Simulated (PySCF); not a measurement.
Isomers of C4H9ClSi. Level of theory: PySCF, PBE0-D3(BJ)/def2-SVP geometry optimisation, gas phase. One conformer each; no zero-point energy, no entropy. No frequencies were run at this level. Point groups hold within 0.08 Å.

**Question.** Rank from lowest to highest electronic energy at this level (kcal/mol).
A. `[SiH3:1][C@H:2]1[CH2:3][C@H:4]([Cl:5])[CH2:6]1` with Si1–C2–C3–C4 99°, C2–C3–C4–Cl5 141°, C3–C4–C6–C2 -19°, Si1–C2–C6–C4 -99°
B. `[Cl:1][SiH:2]1[CH2:3][CH2:4][CH2:5][CH2:6]1` with Cl1–Si2–C3–C4 125°, Si2–C3–C4–C5 -33°, C3–C4–C5–C6 50°, C4–C5–C6–Si2 -39°
C. `[Cl:1][SiH2:2][CH:3]1[CH2:4][CH2:5][CH2:6]1` with Cl1–Si2–C3–C4 -168°, Si2–C3–C4–C5 140°, C3–C4–C5–C6 -18°, C4–C5–C6–C3 18°, Si2–C3–C6–C5 -140°

**Answer.** B (0.0), C (28.8), A (63.0).

As drawn, the highest has a four-membered ring, which the lowest lacks.

```json
{"SMILES": "Cl[SiH]1CCCC1", "E (Eh)": "-906.80441", "E rel (kcal/mol)": "0.0", "dipole (D)": "2.06", "point group": "C1", "A, B, C (MHz)": "4216, 1523, 1357"}
{"SMILES": "Cl[SiH2]C1CCC1", "E (Eh)": "-906.75853", "E rel (kcal/mol)": "28.8", "dipole (D)": "2.11", "point group": "C1", "A, B, C (MHz)": "5646, 1149, 1011"}
{"SMILES": "[SiH3][C@H]1C[C@H](Cl)C1", "E (Eh)": "-906.70409", "E rel (kcal/mol)": "63.0", "dipole (D)": "1.43", "point group": "Cs", "A, B, C (MHz)": "6998, 1018, 990.9"}
```

**Question.** How do the relative energies change in single points at CAM-B3LYP/def2-SVPD (no added dispersion term) on the same geometries?

**Answer.** 
| SMILES | PBE0-D3(BJ)/def2-SVP (kcal/mol) | CAM-B3LYP/def2-SVPD (kcal/mol) | shift |
| --- | --- | --- | --- |
| Cl[SiH]1CCCC1 | 0.0 | 0.0 | 0.0 |
| Cl[SiH2]C1CCC1 | 28.8 | 27.3 | -1.5 |
| [SiH3][C@H]1C[C@H](Cl)C1 | 63.0 | 60.8 | -2.2 |

Each column counts from its own lowest isomer. The order is unchanged; the largest shift is 2.2 kcal/mol.

Wall times with 15 atoms in the input: TDDFT CAM-B3LYP/def2-SVPD (3 runs), 28 to 99 s each; PBE0-D3(BJ)/def2-SVP geometry optimisation (3 runs), 81 s to 4.4 min each. They ran on one thread of AMD EPYC 9R14 (where recorded). This isn't a like-for-like benchmark. Some hosts were shared, so the times are rough.
